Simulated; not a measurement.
C3H11InO, singlet, geometry from GFN2-xTB (such geometries of metal compounds can be far from the true shape) (all electrons, no relativity), with bond 12-10 at 2.4 times its length; SC-NEVPT2/STO-3G, CASSCF(2,4).

The input:
Input:
```yaml
crystal:
  periodic: [false, false, false]
  atoms:
    - {symbol: In, position_ang: [0.14938554, -0.17393642, -0.12922164]}
    - {symbol: C, position_ang: [1.19828070, 1.59081507, -1.03176719]}
    - {symbol: H, position_ang: [1.97843634, 1.25918701, -1.71482775]}
    - {symbol: H, position_ang: [1.66921886, 2.19124635, -0.25313973]}
    - {symbol: H, position_ang: [0.50699071, 2.22061478, -1.59316691]}
    - {symbol: C, position_ang: [1.14868455, -1.39593890, 1.44551686]}
    - {symbol: H, position_ang: [1.44731296, -0.74471896, 2.26456646]}
    - {symbol: H, position_ang: [2.03686310, -1.88992505, 1.05347380]}
    - {symbol: H, position_ang: [0.46710390, -2.15311491, 1.82794255]}
    - {symbol: C, position_ang: [-1.75940722, -0.87677107, -1.07717312]}
    - {symbol: H, position_ang: [-2.25590899, -0.07074551, -1.61908159]}
    - {symbol: H, position_ang: [-3.39566115, -1.80790248, 0.74087846]}
    - {symbol: H, position_ang: [-1.55626693, -1.67911751, -1.78427633]}
    - {symbol: O, position_ang: [-1.20083800, 1.40371867, 1.30218156]}
    - {symbol: H, position_ang: [-2.11751873, 1.23747743, 1.06163966]}
    - {symbol: H, position_ang: [-0.97358723, 2.27834352, 0.97147040]}
basis:
  gaussian:
    orbitals: STO-3G
magnetization: {spin_polarized: false}
correlation: {method: sc_nevpt2, electrons: all, active_space: {window: {electrons: 2, orbitals: 4}}}
```

**Question.** Write the output that the program gives for this input, abridged.

**Answer.** 
```
Functional definition: HF
792 factors; integrals over basis functions are off by at most 6.6e-5 eV
mean field evaluation 1: about -159862.9950 eV, gradient 2.3e1 eV
mean field evaluation 2: about -159863.1245 eV, gradient 2.3e1 eV
mean field evaluation 4: about -159866.8630 eV, gradient 3.9e0 eV
mean field evaluation 8: about -159866.9738 eV, gradient 6.2e-2 eV
mean field evaluation 16: about -159863.0626 eV, gradient 2.8e-4 eV
mean field -159866.96976510 eV, -5875.0027771435 hartree, gradient 1.8e-6 eV, S^2 0.000000; 1 other end points of the search recorded, 0 dependent functions left out; unrestricted orbitals would lower it
reference -159866.96976510 eV, -5875.0027771435 hartree; 43, 43 occupied and 15, 15 virtual orbitals, 792 factors
state -159871.67517827 eV, -5875.1756978878 hartree
state -159871.67517827 eV, -5875.1756978878 hartree; corrected -159877.51458619 eV, -5875.3902921708 hartree
WARN: 2 active orbitals are nearly empty or full. The corrections depend on them more than the energy does, and are more stable in an active space without them
Total energy: -159877.51458619 eV, -5875.3902921708 hartree
```
